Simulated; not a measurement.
Isoelectronic series with 51 electrons, each ion in its NIST ground configuration. Calculated with a radial shooting solver on a logarithmic mesh with Libxc functionals: non-relativistic Kohn-Sham, PBE, spin-polarised, spherical densities, point nucleus; open shells are filled with parallel spins first (spin-orbit coupling, left out, can overturn this in heavy ions). Total energies (hartree) and orbital eigenvalues (hartree) (* marks an orbital that is empty in some or all of the ions):

Sb: configuration [Kr] 4d10 5s2 5p3; E (hartree) -6315.44641; 5p up* -0.20335; 5s down* -0.39125; 5s up* -0.45981; 4d down -1.27991
Xe3+: configuration [Kr] 4d10 5s2 5p3; E (hartree) -7231.89079; 5p up* -1.39151; 5s down* -1.70343; 5s up* -1.80570; 4d down -3.49021
La6+: configuration [Kr] 4d10 5s2 5p3; E (hartree) -8215.1541; 5p up* -3.07875; 5s down* -3.51421; 5s up* -3.64211; 4d down -6.44262
Nd9+: configuration [Kr] 4d10 4f2 5s2 5p1; E (hartree) -9265.5173; 5p up* -4.95169; 5s down* -5.54228; 5s up* -5.63826; 4d down -9.39567
Eu12+: configuration [Kr] 4d10 4f3 5s2; E (hartree) -10384.6674; 5p up* -7.25361; 5s down* -8.01248; 5s up* -8.07354; 4d down -13.09998
Dy15+: configuration [Kr] 4d10 4f5; E (hartree) -11572.6168; 5p up* -9.81293; 5s down* -10.63878; 5s up* -10.75807; 4d down -16.92092
Tm18+: configuration [Kr] 4d10 4f5; E (hartree) -12827.9648; 5p up* -12.97350; 5s down* -13.94433; 5s up* -14.06310; 4d down -22.03389
Hf21+: configuration [Kr] 4d10 4f5; E (hartree) -14150.5640; 5p up* -16.51603; 5s down* -17.63029; 5s up* -17.75010; 4d down -27.74633
Re24+: configuration [Kr] 4d10 4f5; E (hartree) -15540.3470; 5p up* -20.43499; 5s down* -21.69160; 5s up* -21.81347; 4d down -34.04766
Pt27+: configuration [Kr] 4d10 4f5; E (hartree) -16997.2662; 5p up* -24.72671; 5s down* -26.12495; 5s up* -26.24956; 4d down -40.93134
Tl30+: configuration [Kr] 4d10 4f5; E (hartree) -18521.2862; 5p up* -29.38862; 5s down* -30.92798; 5s up* -31.05583; 4d down -48.39297
Po33+: configuration [Kr] 4d10 4f5; E (hartree) -20112.3802; 5p up* -34.41883; 5s down* -36.09897; 5s up* -36.23042; 4d down -56.42949
Fr36+: configuration [Kr] 4d10 4f5; E (hartree) -21770.5272; 5p up* -39.81592; 5s down* -41.63660; 5s up* -41.77193; 4d down -65.03863
Th39+: configuration [Kr] 4d10 4f5; E (hartree) -23495.7105; 5p up* -45.57878; 5s down* -47.53984; 5s up* -47.67926; 4d down -74.21867
Np42+: configuration [Kr] 4d10 4f5; E (hartree) -25287.9166; 5p up* -51.70653; 5s down* -53.80786; 5s up* -53.95155; 4d down -83.96829
Cm45+: configuration [Kr] 4d10 4f5; E (hartree) -27147.1343; 5p up* -58.19848; 5s down* -60.44002; 5s up* -60.58809; 4d down -94.28645
Es48+: configuration [Kr] 4d10 4f5; E (hartree) -29073.3546; 5p up* -65.05405; 5s down* -67.43577; 5s up* -67.58833; 4d down -105.1723
No51+: configuration [Kr] 4d10 4f5; E (hartree) -31066.5696; 5p up* -72.27278; 5s down* -74.79465; 5s up* -74.95180; 4d down -116.6251

Run times: 18 timed runs behind this took 0.15 to 0.2 s of wall time each (median 0.16 s), on one thread (processor not recorded).
